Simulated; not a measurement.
Ru36+, configuration [He] 2s2 2p4 (the NIST ground configuration). Method: Dirac Kohn-Sham, B86b exchange with PBE correlation, spin-unpolarised, spherical densities, point nucleus; open shells fill j = l - 1/2 first; computed with a radial shooting solver on a logarithmic mesh with Libxc functionals.

Normalised radial functions P(r) = r R(r) (large component), r in bohr:

```
   r/bohr * 2p3/2 (the largest magnitude, 2.79, reaches the edge; | marks zero)
 0.002461 *
 0.002982 *
 0.003613 |*
 0.004378 |*
 0.005263 |*
 0.006377 | *
 0.007726 | *
 0.009362 |  *
  0.01134 |    *
  0.01374 |      *
  0.01665 |        *
  0.02018 |           *
  0.02445 |               *
  0.02963 |                    *
   0.0359 |                          *
  0.04349 |                                 *
   0.0527 |                                        *
  0.06386 |                                               *
  0.07737 |                                                    *
  0.09375 |                                                      *
   0.1127 |                                                     *
   0.1365 |                                                *
   0.1654 |                                       *
   0.2005 |                            *
   0.2429 |                 *
   0.2943 |         *
   0.3566 |   *
   0.4321 |*
```

2p3/2: eigenvalue -5039.7 eV, 0 radial nodes, <r> = 0.123 bohr, 90 % of the charge inside 0.198 bohr.

Timing: the calculation behind this needed 0.04 s (wall time) on one thread (processor not recorded).
